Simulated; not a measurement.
Pu53+, configuration [Kr] 4d5 (the NIST ground configuration). Method: Dirac Kohn-Sham, PBE, spin-unpolarised, spherical densities, finite nucleus; open shells fill j = l - 1/2 first; Fermi nuclear charge, rms radius 5.8948 fm; computed with a radial shooting solver on a logarithmic mesh with Libxc functionals.

Radial electron density D(r) = 4 pi r^2 rho(r):

| r (bohr) | D(r) (e/bohr) |
|---|---|
| 0.001384 | 38.59 |
| 0.001759 | 51.08 |
| 0.002236 | 66.30 |
| 0.002842 | 83.94 |
| 0.003585 | 102.4 |
| 0.004557 | 121.1 |
| 0.005793 | 136.8 |
| 0.007364 | 146.1 |
| 0.009362 | 147.0 |
| 0.0119 | 140.2 |
| 0.01501 | 131.7 |
| 0.01908 | 130.3 |
| 0.02426 | 143.5 |
| 0.03083 | 167.0 |
| 0.0392 | 182.1 |
| 0.04943 | 172.9 |
| 0.06284 | 149.3 |
| 0.07989 | 145.2 |
| 0.1016 | 164.7 |
| 0.1291 | 158.3 |
| 0.1628 | 108.4 |
| 0.207 | 68.99 |
| 0.2631 | 67.44 |
| 0.3345 | 53.42 |
| 0.4252 | 20.99 |
| 0.5363 | 3.758 |
| 0.6817 | 0.2323 |
| 0.8667 | 0.004114 |

D(r) has 4 maxima, at r = 0.00850, 0.0405, 0.112, 0.265 bohr, and minima at 0.0175, 0.0732, 0.230 bohr, inside which lie 2.08, 10.97, 29.62 electrons.

Time and hardware: the run behind this took 0.1 s of wall time on one thread (processor not recorded).
